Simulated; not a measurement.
Reaction (hydrogenolysis of a C–Si bond): `CO[SiH](F)CC[SiH2]F` + H₂ → `CC[SiH2]F` + `CO[SiH2]F`

Isolated molecules relaxed with PBE0-D4/def2-TZVP; ΔE leaves out vibrations. CBS: MP2 limit from def2 TZ/QZ plus the TZ coupled-cluster correction, frozen cores. This one scheme is used for every species. DFT in def2-TZVPP. One conformer a species, not always the lowest.

```csv
level,ΔE (kJ/mol)
PBE-D4,-12.7
ωB97M-V,-15.5
```

Problem. What does CCSD(T)/CBS give? (Estimate.)

Solution. The program gave: -18.5 kJ/mol. The listed levels differ from it by 5.8, 3.0 kJ/mol.

Largest T1 diagnostic among the species: 0.011.

At CCSD(T), def2-SVP lies −5.7 kJ/mol from the extrapolated value and def2-TZVPP −1.7 kJ/mol. Leaving LDA and LC-ωPBE aside and taking each functional with its dispersion term where it has one, the values, not all of them listed here, spread over 23.5 kJ/mol, from B2PLYP to revPBE-D4. LDA lies +14.3 kJ/mol from PBE without D4. From r2SCAN to r2SCAN0 (25 % exact exchange), in def2-TZVPP and without D4, ΔE moves by −3.6 kJ/mol.

CCSD(T)/CBS has its own doubt, a few kJ/mol and more with outer-core shells, so smaller differences from it don't rank the levels.

Wall times of runs on species here: PBE0-D4/def2-TZVP vibrational analysis (3 runs), 0.15 s to 2.1 min each. They ran on 2 threads of AMD EPYC 7R13 (where recorded), plus one NVIDIA H100 GPU for one of the runs. Some shared hosts and GPUs; development build.
